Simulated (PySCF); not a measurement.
Isomers of C7H12OSSi.

All values: PBE0/pcSseg-1 (PySCF) at GFN2-xTB geometries, gas phase, one conformer each.

Problem. Rank by the lowest IAO charge on any atom, lowest value first.
A. `[O:1]=[CH:2][CH2:3][C:4]1=[C:5]([CH2:6][CH2:7][SH:8])[SiH2:9][CH2:10]1` with O1–C2–C3–C4 15°, C2–C3–C4–C5 -109°, C4–C5–C6–C7 104°, C5–C6–C7–S8 -73°, C6–C7–S8–H 60°
B. `[CH3:1][O:2][C:3]1=[CH:4][C@@H:5]([C:6]([CH3:7])=[S:8])[SiH2:9][CH2:10]1` with C1–O2–C3–C4 0°, C4–C5–C6–C7 31°
C. `[CH:1]#[C:2]/[CH:3]=[C:4](/[SiH:5]([CH3:6])[CH3:7])[S@@:8]([CH3:9])=[O:10]` with C3–C4–Si5–C6 105°, C3–C4–S8–C9 85°
D. `[CH2:1]=[C:2]([CH3:3])/[CH:4]=[CH:5]/[Si@H:6]1[O:7][CH2:8][CH2:9][S:10]1` with C1–C2–C4–C5 -178°, C4–C5–Si6–O7 9°, C5–Si6–O7–C8 113°, Si6–O7–C8–C9 30°, O7–C8–C9–S10 -44°, C8–C9–S10–Si6 34°
E. `[CH2:1]=[C:2]1[C@@H:3]([CH:4]2[CH2:5][CH2:6]2)[CH2:7][S:8][Si@@H:9]1[OH:10]` with C2–C3–C4–C5 -153°, S8–Si9–O10–H -42°, C1–C2–C3–C4 102°, C3–C4–C5–C6 110°, C2–C3–C7–S8 -45°, C3–C7–S8–Si9 26°

Solution. C (-0.909 e), E (-0.780 e), D (-0.647 e), B (-0.561 e), A (-0.536 e).

Problem. Rank by HOMO–LUMO gap, highest first.
A. `[CH2:1]=[C:2]([CH3:3])/[CH:4]=[CH:5]/[Si@H:6]1[O:7][CH2:8][CH2:9][S:10]1` with C1–C2–C4–C5 -178°, C4–C5–Si6–O7 9°, C5–Si6–O7–C8 113°, Si6–O7–C8–C9 30°, O7–C8–C9–S10 -44°, C8–C9–S10–Si6 34°
B. `[CH3:1][O:2][C:3]1=[CH:4][C@@H:5]([C:6]([CH3:7])=[S:8])[SiH2:9][CH2:10]1` with C1–O2–C3–C4 0°, C4–C5–C6–C7 31°
C. `[O:1]=[CH:2][CH2:3][C:4]1=[C:5]([CH2:6][CH2:7][SH:8])[SiH2:9][CH2:10]1` with O1–C2–C3–C4 15°, C2–C3–C4–C5 -109°, C4–C5–C6–C7 104°, C5–C6–C7–S8 -73°, C6–C7–S8–H 60°
D. `[CH:1]#[C:2]/[CH:3]=[C:4](/[SiH:5]([CH3:6])[CH3:7])[S@@:8]([CH3:9])=[O:10]` with C3–C4–Si5–C6 105°, C3–C4–S8–C9 85°
E. `[CH2:1]=[C:2]1[C@@H:3]([CH:4]2[CH2:5][CH2:6]2)[CH2:7][S:8][Si@@H:9]1[OH:10]` with C2–C3–C4–C5 -153°, S8–Si9–O10–H -42°, C1–C2–C3–C4 102°, C3–C4–C5–C6 110°, C2–C3–C7–S8 -45°, C3–C7–S8–Si9 26°

Solution. E (6.23 eV), C (5.62 eV), A (5.42 eV), D (4.87 eV), B (4.34 eV).

Problem. Rank by dipole moment, lowest first.
A. `[CH2:1]=[C:2]([CH3:3])/[CH:4]=[CH:5]/[Si@H:6]1[O:7][CH2:8][CH2:9][S:10]1` with C1–C2–C4–C5 -178°, C4–C5–Si6–O7 9°, C5–Si6–O7–C8 113°, Si6–O7–C8–C9 30°, O7–C8–C9–S10 -44°, C8–C9–S10–Si6 34°
B. `[CH:1]#[C:2]/[CH:3]=[C:4](/[SiH:5]([CH3:6])[CH3:7])[S@@:8]([CH3:9])=[O:10]` with C3–C4–Si5–C6 105°, C3–C4–S8–C9 85°
C. `[CH3:1][O:2][C:3]1=[CH:4][C@@H:5]([C:6]([CH3:7])=[S:8])[SiH2:9][CH2:10]1` with C1–O2–C3–C4 0°, C4–C5–C6–C7 31°
D. `[CH2:1]=[C:2]1[C@@H:3]([CH:4]2[CH2:5][CH2:6]2)[CH2:7][S:8][Si@@H:9]1[OH:10]` with C2–C3–C4–C5 -153°, S8–Si9–O10–H -42°, C1–C2–C3–C4 102°, C3–C4–C5–C6 110°, C2–C3–C7–S8 -45°, C3–C7–S8–Si9 26°
E. `[O:1]=[CH:2][CH2:3][C:4]1=[C:5]([CH2:6][CH2:7][SH:8])[SiH2:9][CH2:10]1` with O1–C2–C3–C4 15°, C2–C3–C4–C5 -109°, C4–C5–C6–C7 104°, C5–C6–C7–S8 -73°, C6–C7–S8–H 60°

Solution. A (1.29 D), D (2.56 D), B (3.22 D), E (3.42 D), C (3.85 D).

All values together:

| SMILES | μ (D) | HOMO (eV) | LUMO (eV) | lowest IAO charge (e) | highest IAO charge (e) | lowest Hirshfeld charge (e) | highest Hirshfeld charge (e) |
| --- | --- | --- | --- | --- | --- | --- | --- |
| C=C(C)/C=C/[Si@H]1OCCS1 | 1.29 | -6.70 | -1.28 | -0.647 (O) | +1.065 (Si) | -0.230 (O) | +0.387 (Si) |
| COC1=C[C@@H](C(C)=S)[SiH2]C1 | 3.85 | -5.99 | -1.65 | -0.561 (C) | +0.777 (Si) | -0.170 (S) | +0.369 (Si) |
| O=CCC1=C(CCS)[SiH2]C1 | 3.42 | -6.57 | -0.94 | -0.536 (C) | +0.728 (Si) | -0.194 (O) | +0.339 (Si) |
| C=C1[C@@H](C2CC2)CS[Si@@H]1O | 2.56 | -6.80 | -0.57 | -0.780 (O) | +1.036 (Si) | -0.304 (O) | +0.380 (Si) |
| C#C/C=C(/[SiH](C)C)[S@@](C)=O | 3.22 | -6.62 | -1.75 | -0.909 (O) | +1.120 (S) | -0.340 (O) | +0.364 (Si) |

Conformers: `[CH2:1]=[C:2]([CH3:3])/[CH:4]=[CH:5]/[Si@H:6]1[O:7][CH2:8][CH2:9][S:10]1` with C1–C2–C4–C5 -178°, C4–C5–Si6–O7 9°, C5–Si6–O7–C8 113°, Si6–O7–C8–C9 30°, O7–C8–C9–S10 -44°, C8–C9–S10–Si6 34°; `[CH3:1][O:2][C:3]1=[CH:4][C@@H:5]([C:6]([CH3:7])=[S:8])[SiH2:9][CH2:10]1` with C1–O2–C3–C4 0°, C4–C5–C6–C7 31°; `[O:1]=[CH:2][CH2:3][C:4]1=[C:5]([CH2:6][CH2:7][SH:8])[SiH2:9][CH2:10]1` with O1–C2–C3–C4 15°, C2–C3–C4–C5 -109°, C4–C5–C6–C7 104°, C5–C6–C7–S8 -73°, C6–C7–S8–H 60°; `[CH2:1]=[C:2]1[C@@H:3]([CH:4]2[CH2:5][CH2:6]2)[CH2:7][S:8][Si@@H:9]1[OH:10]` with C2–C3–C4–C5 -153°, S8–Si9–O10–H -42°, C1–C2–C3–C4 102°, C3–C4–C5–C6 110°, C2–C3–C7–S8 -45°, C3–C7–S8–Si9 26°; `[CH:1]#[C:2]/[CH:3]=[C:4](/[SiH:5]([CH3:6])[CH3:7])[S@@:8]([CH3:9])=[O:10]` with C3–C4–Si5–C6 105°, C3–C4–S8–C9 85°.

Time and hardware: 5 timed runs behind this (PBE0/pcSseg-1 NMR shielding; inputs of 22 atoms) took 2 to 2.2 min of wall time each (median 2.1 min), on one thread of Arm Neoverse N1. The hosts were shared, so the times are rough.
